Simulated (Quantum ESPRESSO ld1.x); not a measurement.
The numbers below are computed, except where a source is named.
Cu14+, configuration [Ne] 3s2 3p3.

Level of theory: scalar-relativistic Kohn-Sham, LDA (Slater exchange, Perdew-Zunger correlation), spin-polarised, spherical densities, point nucleus; open shells are filled with parallel spins first (ld1.x of Quantum ESPRESSO 7.5).

Energy parts (eV):
part                     energy
total                 -42437.51
kinetic                43107.38
electron-nucleus      -94697.44
Hartree                10524.19
exchange-correlation   -1371.64

Orbitals (lengths in bohr, moments of r in powers of bohr; r(90%) holds 90 % of the orbital's charge):
orbital,occ.,eigenvalue (eV),<r>,<1/r>,<r^4>,r(90%)
1s up,1,-9308.34,0.05222,29.11,0.00003457,0.0933
1s down,1,-9305.47,0.05221,29.11,0.00003456,0.0933
2s up,1,-1527.04,0.2339,6.361,0.007146,0.361
2s down,1,-1524.28,0.2336,6.366,0.007090,0.361
2p up,3,-1385.76,0.2048,6.245,0.005252,0.334
2p down,3,-1382.42,0.2046,6.246,0.005215,0.334
3s up,1,-506.411,0.6110,2.369,0.2662,0.890
3s down,1,-496.838,0.6135,2.358,0.2719,0.895
3p up,3,-462.607,0.6046,2.286,0.2717,0.897
3p down,0,-453.074,0.6074,2.276,0.2787,0.903

The highest occupied level is 3p up at -462.61 eV. For comparison, the ionisation energy in NIST's Atomic Spectra Database is 483 eV (semi-empirical). In exact Kohn-Sham theory the highest level is minus the ionisation energy, but local and semilocal functionals leave it too shallow, through self-interaction and a potential that decays too fast; potentials with the right tail come closer. The density falls to 0.001 e/bohr^3 at r = 1.53 bohr. Spin moment in Bohr magnetons: 3.

Time and hardware: the run behind this took 1.5 s (wall time) on one thread (processor not recorded).
